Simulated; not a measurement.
Q: The fermium ion Fm36+, configuration [Kr] 4d10 4f14 5s2 5p2. Calculated with a radial shooting solver on a logarithmic mesh with Libxc functionals: scalar-relativistic Kohn-Sham, PBE, spin-polarised, spherical densities, finite nucleus; open shells are filled with parallel spins first (spin-orbit coupling, left out, can overturn this in heavy ions); Fermi nuclear charge, rms radius 5.89 fm (estimated from 0.836 A^(1/3) + 0.57 fm). Some entries of the table are withheld. Estimate them.

orbital  occ.  eigenvalue (hartree)  <1/r> (bohr^-1)
1s up       1             -5282.990            143.7
1s down     1             -5282.958            143.7
2s up       1             -1055.999            33.96
2s down     1             -1055.982            33.96
2p up       3             -857.5050            26.92
2p down     3             -857.4796            26.92
3s up       1             -304.8786            12.42
3s down     1             -304.8583            12.42
3p up       3             -250.7328            10.48
3p down     3             -250.7110            10.48
3d up       5             -209.8080            9.616
3d down     5             -209.7868            9.616
4s up       1             -111.0412            5.493
4s down     1             -111.0050            5.494
4p up       3             -93.18866            4.734
4p down     3             -93.14841            4.735
4d up       5             -77.44794            4.292
4d down     5             -77.40210            4.295
4f up       7                   (1)            3.978
4f down     7                   (2)            3.981
5s up       1             -53.79570              (3)
5s down     1             -53.58234              (4)
5p up       2             -47.13096            2.448
5p down     0             -46.90501            2.449

A: 
(1) 4f up eigenvalue (hartree): -61.72539
(2) 4f down eigenvalue (hartree): -61.67980
(3) 5s up <1/r> (bohr^-1): 2.760
(4) 5s down <1/r> (bohr^-1): 2.766

Cost: the calculation behind this took 0.27 s (wall time) on one thread (processor not recorded).
